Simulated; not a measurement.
B3LYP has the VWN-RPA correlation part, as in Gaussian. 

Cartesian coordinates (Å):
```xyz
7

B      0.0003    -0.0004     0.6074
B      1.5953    -0.0016    -0.1021
B      0.7990     1.3808    -0.1007
B     -0.7963     1.3825    -0.0997
B     -1.5954     0.0018    -0.1004
B     -0.7992    -1.3807    -0.1018
B      0.7961    -1.3824    -0.1027
```
Charge +1, spin multiplicity 1.

Question: What HOMO–LUMO gap, vertical ionisation energy (Delta-SCF), vertical electron affinity (Delta-SCF), LUMO and total energy does the program with B3LYP-D3(BJ)/def2-SVPD // PBE0-D3(BJ)/def2-SVP give?

Answer: 
The HOMO–LUMO gap is 3.21 eV, the vertical ionisation energy (Delta-SCF) is 15.07 eV and the vertical electron affinity (Delta-SCF) is 7.70 eV. The LUMO comes out as -9.71 eV and the total energy is -4715.01 eV.
